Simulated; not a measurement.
`C#CBF` + CH₃NH₂ → `CNBF` + acetylene at 400 K and 1 bar (ligand exchange at a B–C bond).

Calculated with an electronic-structure code (gas phase, PBE0-D4/def2-TZVP geometries, no zero-point term in ΔE). CBS: MP2 limit from def2 TZ/QZ plus the TZ coupled-cluster correction, frozen cores. This one scheme is used for every species. One conformer a species, not always the lowest.

| species | CCSD(T)/CBS energy (Eh) | H − E (kJ/mol) | S (J/(mol·K)) |
| --- | --- | --- | --- |
| `C#CBF` | -201.88373 | 111.1 | 300.7 |
| CH₃NH₂ | -95.75281 | 185.4 | 256.0 |
| `CNBF` | -220.44549 | 210.7 | 315.1 |
| `C#C` | -77.22717 | 85.5 | 213.8 |

H − E and S are ideal-gas, rigid-rotor, harmonic terms from PBE0-D4/def2-TZVP, for one conformer and one mirror image of each species. 1 Eh = 2625.50 kJ/mol, R = 8.31446 J/(mol·K).

Q: By hand: ΔE, ΔH, ΔS and ΔG.

A: ΔE = (-220.44549) + (-77.22717) − (-201.88373) − (-95.75281) = -0.03612 Eh = -94.8 kJ/mol. Δ(H − E) = 210.7 + 85.5 − 111.1 − 185.4 = -0.3, so ΔH = -95.1 kJ/mol. ΔS = 315.1 + 213.8 − 300.7 − 256.0 = -27.8 J/(mol·K). ΔG = -95.1 − 400 × (-27.8)/1000 = -84.0 kJ/mol.

Q: By hand: the equilibrium constant, and the temperature at which ΔG would vanish if ΔH and ΔS stayed fixed.

A: log₁₀ K = −ΔG/(RT ln 10) = 11.0. ΔG = 0 at ΔH/ΔS = 3421 K, far beyond where these terms or the molecules hold.

ΔH outweighs TΔS. A doubt of 5 kJ/mol in ΔE shifts log₁₀ K by 0.7 here. Other conformers and mirror images would add mixing entropy, several J/(mol·K) or more a flexible species. These are equilibria of isolated gas molecules and say nothing of rates. Largest T1 diagnostic: 0.015 (customary marks: 0.02 for closed shells, 0.045 for open ones).

Wall times of runs on species here (4 to 9 atoms): PBE0-D4/def2-TZVP relaxation (4 runs), 2.4 to 17 s each; PBE0-D4/def2-TZVP vibrational analysis (4 runs), 6 s to 1.8 min each. They ran on 2 threads of AMD EPYC 7R13 (where recorded). Some hosts were shared with other jobs. The program was a development build.
